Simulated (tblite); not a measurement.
Compound: C7H8NS (doublet state).
Bonds: N1–C2, C2–C3, C3–C4 (aromatic), C4–C5 (aromatic), C5–C6 (aromatic), C6–C7 (aromatic), C7–S8, C7–C9 (aromatic), C3–C9 (aromatic). Hydrogens: H10, H11 on N1; H12, H13 on C2; H14 on C4; H15 on C5; H16 on C6; H17 on C9.

A start from a force field or distance geometry was refined with GFN2-xTB geometry optimisation, gas phase (tblite). Values at the start:

| coordinate | start |
| --- | --- |
| N1–C2 | 1.404 Å |
| N1–H10 | 1.017 Å |
| C2–C3 | 1.496 Å |
| C2–H12 | 1.136 Å |
| C3–C4 | 1.389 Å |
| C3–C9 | 1.397 Å |
| C4–C5 | 1.392 Å |
| C4–H14 | 1.084 Å |
| C5–C6 | 1.388 Å |
| C5–H15 | 1.082 Å |
| C6–C7 | 1.378 Å |
| C6–H16 | 1.108 Å |
| C7–S8 | 1.818 Å |
| C7–C9 | 1.376 Å |
| C9–H17 | 1.077 Å |
| N1–C2–C3 | 115.1° |
| C2–C3–C4 | 118.2° |
| C3–C9–C7 | 116.4° |
| C4–C3–C9 | 121.1° |
| C4–C5–C6 | 117.7° |
| C6–C7–S8 | 117.5° |
| C6–C7–C9 | 123.4° |
| S8–C7–C9 | 119.1° |
| N1–C2–C3–C4 | -91° |

Q: How do these coordinates change at the GFN2-xTB level?

A: 
| coordinate | GFN2-xTB (Å or °) | change |
| --- | --- | --- |
| C7–S8 | 1.721 | -0.097 |
| N1–C2 | 1.455 | +0.051 |
| C2–H12 | 1.093 | -0.043 |
| C6–H16 | 1.079 | -0.029 |
| C7–C9 | 1.400 | +0.024 |
| C6–C7 | 1.400 | +0.022 |
| C2–C3 | 1.512 | +0.016 |
| C3–C9 | 1.382 | -0.015 |
| C5–C6 | 1.379 | -0.009 |
| C3–C4 | 1.394 | +0.005 |
| C4–C5 | 1.387 | -0.005 |
| C4–H14 | 1.081 | -0.003 |
| C9–H17 | 1.080 | +0.003 |
| N1–H10 | 1.014 | -0.003 |
| C5–H15 | 1.080 | -0.002 |
| C3–C9–C7 | 120.6 | +4.2 |
| C6–C7–C9 | 119.5 | -3.9 |
| C6–C7–S8 | 120.5 | +3.0 |
| C4–C5–C6 | 120.4 | +2.7 |
| N1–C2–C3 | 112.8 | -2.3 |
| C2–C3–C4 | 120.2 | +2.0 |
| C4–C3–C9 | 119.2 | -1.9 |
| S8–C7–C9 | 120.0 | +0.9 |
| N1–C2–C3–C4 | -84 | +7 |

The energy falls by 11.2 kcal/mol over 62 L-BFGS steps, the largest force on an atom goes from 2.46 to 0.010 eV/Å, and the atoms move by 0.194 Å rms after alignment. The bond that changes most is C7–S8 (ends: carbon bonded to 2 C and S; sulfur bonded to C), which shortens by 0.097 Å. Bonds longer at the end by more than 0.005 Å: 5 of 17; shorter: 6. Among the dihedrals that turn most is H11–N1–C2–C3, from 106° to 58°. Rotational constants go from 2580, 863.1, 675.7 to 2575, 880.2, 691.6 MHz.

Hardware: an Arm Neoverse V2 with one thread, on a shared host. Cost: 0.44 s wall.

Its GFN2-xTB frequencies are all real (lowest 30 cm⁻¹).

One conformer stands for the species.

These are computed values.
